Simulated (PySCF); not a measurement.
Structure problem from calculated spectra and properties.

Formula: C2H5F3N2OSi2.

| Property | Result |
| --- | --- |
| 13C NMR | chemical shifts (computed TMS as zero) by class: 224.4 (1 C), 124.2 (1 C) ppm [GIAO PBE0/pcSseg-1] |
| Rotational structure | rotational constants A, B, C: 2.416, 0.520, 0.506 GHz [GFN2-xTB] |
| Dipole | 2.79 D [PBE0/pcSseg-1] |
| 1H NMR | chemical shifts (computed TMS as zero) by class: 6.08 (1 H), 5.92 (1 H), 5.90 (1 H), -0.06 (2 H) ppm [GIAO PBE0/pcSseg-1] |
| NMR, other nuclei | isotropic shieldings of nuclei other than C and H, by class: 250 (2 N), -481 (1 O), 267 (3 F), 359 (1 Si), 382 (1 Si) ppm [GIAO PBE0/pcSseg-1] |

Gas-phase values; electronic properties from PySCF, density fitting. Levels stand in brackets. Geometry: GFN2-xTB, one conformer, isolated molecule. NMR classes are plain means over equivalent atoms (diastereotopic ones count apart unless rotation or inversion swaps them), as if these changed places fast.

Question: Give a SMILES that accounts for the data.

Answer: Numbering: `[O:1]=[C:2]([SiH:3]1[NH:4][SiH2:5][NH:6]1)[C:7]([F:8])([F:9])[F:10]`. Its formula, C2H5F3N2OSi2, gives 2 degrees of unsaturation: 1 ring and 1 π bond in the structure found. 2 carbons fall into 2 classes; from least to most shielded: carbonyl carbon [C2] (224.4 ppm), CF3 carbon [C7] (124.2 ppm). Hydrogen classes from least to most shielded: 1 H on an SiH silicon, Si3 (6.08 ppm), 1 H on an SiH2 silicon, Si5 (5.92 ppm), 1 H on an SiH2 silicon, Si5 (5.90 ppm), 2 H on 2 like atoms (nitrogen bridging silicon atoms), N4/N6 (-0.06 ppm). The other shieldings belong to: 250 ppm, nitrogen bridging silicon atoms [N4/N6]; -481 ppm, carbonyl oxygen [O1]; 267 ppm, fluorine of a CF3 group [F8/F9/F10]; 359 ppm, SiH2 silicon [Si5]; 382 ppm, SiH silicon [Si3]. The optimised geometry has point group C1 and is an asymmetric top. Structure: `O=C([SiH]1N[SiH2]N1)C(F)(F)F`. The assignments are read from this structure; whether some other isomer fits the data as well wasn't checked.

The values belong to the conformer `[O:1]=[C:2]([SiH:3]1[NH:4][SiH2:5][NH:6]1)[C:7]([F:8])([F:9])[F:10]`: O1–C2–Si3–N4 37°, O1–C2–C7–F8 -118°.

The PBE0/pcSseg-1 NMR shielding run behind this (15 atoms in its input) took 81 s on one thread of Arm Neoverse N1, with a peak memory of 0.91 GiB. The host was shared with other jobs.
